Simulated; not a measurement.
In I, configuration [Kr] 4d10 5s2 5p1 (the NIST ground configuration). Calculated with a radial shooting solver on a logarithmic mesh with Libxc functionals: Dirac Kohn-Sham, Wu-Cohen GGA, spin-unpolarised, spherical densities, finite nucleus; open shells fill j = l - 1/2 first; Fermi nuclear charge, rms radius 4.6156 fm.

X-ray form factor f0, the Fourier transform of the density (f0(0) = 49):

sin(theta)/lambda (1/angstrom),f0 (electrons)
0.05,48.004
0.1,45.587
0.15,42.633
0.2,39.620
0.25,36.724
0.3,34.008
0.4,29.240
0.5,25.454
0.6,22.587
0.8,18.737
1,16.031
1.25,13.085
1.5,10.516
2,7.122

Run time: the calculation behind this took 0.14 s (wall time) on one thread (processor not recorded).
